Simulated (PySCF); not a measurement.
## Which functional comes closest?

Molecule: `Br[Si](Cl)(Cl)Br`, Br$_{2}$Cl$_{2}$Si.

Atom-mapped SMILES (the numbers label the heavy atoms): `[Cl:1][Si:2]([Cl:3])([Br:4])[Br:5]`.

Geometry PBE0-D3(BJ)/def2-SVP throughout; GIAO in PySCF 2.14, gas phase, one conformer, non-relativistic; equivalent atoms averaged; basis pcSseg-2.

Reference values (measured; Pure Appl. Chem., pac-2019-0202, supplement (literature 29Si shifts of SiX4)): δ(Si2) = -50.7 ppm vs TMS. Computed shifts are taken against TMS, calculated as an isolated molecule at each level.

**Question.** How do the functionals HF, LDA, PBE, BLYP, BP86, OPBE, KT2, KT3, B97-D, B3LYP, PBE0, mPW1PW91, WP04, B97-2, BHandHLYP, CAM-B3LYP, wB97X-D, LC-wPBE perform against the reference? Times are CPU seconds on shared hosts with different chips, so compare them loosely.

**Answer.** 
| functional | kind | Si2 | abs. error Si | core-s |
| --- | --- | --- | --- | --- |
| HF | Hartree–Fock | 21.5 | 72.2 | 28 |
| LDA | LDA | 35.1 | 85.8 | 36 |
| PBE | GGA | 29.3 | 80.0 | 40 |
| BLYP | GGA | 32.2 | 82.9 | 40 |
| BP86 | GGA | 30.3 | 81.0 | 40 |
| OPBE | GGA | 21.2 | 71.9 | 40 |
| KT2 | GGA | 27.8 | 78.5 | 38 |
| KT3 | GGA | 23.3 | 74.0 | 38 |
| B97-D | GGA | 27.7 | 78.4 | 38 |
| B3LYP | global hybrid | 33.7 | 84.4 | 40 |
| PBE0 | global hybrid | 31.0 | 81.7 | 37 |
| mPW1PW91 | global hybrid | 31.4 | 82.1 | 36 |
| WP04 | global hybrid | 32.1 | 82.8 | 50 |
| B97-2 | global hybrid | 28.9 | 79.6 | 48 |
| BHandHLYP | global hybrid | 31.7 | 82.4 | 48 |
| CAM-B3LYP | range-separated hybrid | 37.2 | 87.9 | 66 |
| wB97X-D | range-separated hybrid | 33.5 | 84.2 | 68 |
| LC-wPBE | range-separated hybrid | 36.8 | 87.5 | 77 |

For 29Si the closest is OPBE (71.9 ppm, with HF practically level) and the furthest CAM-B3LYP (87.9 ppm). One molecule is a small sample, and vibrational and solvent effects are absent from the calculation.

Relativistic effects, spin–orbit coupling among them, are left out; they matter for Br and for the light atoms bonded to it.

Hardware used for the timed runs behind this: one thread of Arm Neoverse V1 (where recorded). Some machines were shared with other jobs.
